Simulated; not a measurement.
The same substitution along the group B, Al, In.

Gas-phase electronic energies from the program, PBE0-D4/def2-TZVP geometries. CCSD(T)/CBS is the MP2 limit (def2-TZVPP, def2-QZVPP) plus CCSD(T) − MP2 in def2-TZVPP, frozen cores. This one scheme is used for every species. def2 core potentials past Kr. For In outer-core shells are correlated without core-valence functions, which leaves a few kJ/mol of doubt a bond. One conformer a species, not always the lowest.

**Question.** Order these by ΔE at CCSD(T)/CBS, lowest first. (An estimate is asked.)
A. `C#[C][AlH][NH2]` + `CCO` → `C#COCC` + `[NH2][AlH2]`
B. `C#[C][InH][NH2]` + `CCO` → `C#COCC` + `[NH2][InH2]`
C. `C#CBN` + `CCO` → `C#COCC` + `BN`

**Answer.** B (+28.0 kcal/mol), C (+31.6 kcal/mol), A (+35.8 kcal/mol).

Largest T1 diagnostic: 0.016, for `[NH2][InH2]`.

Wall times of runs on species here: PBE0-D4/def2-TZVP vibrational analysis (7 runs), 9 s to 2.3 min each. They ran on 2 threads of Arm Neoverse V1 (where recorded). Some shared hosts; development build.
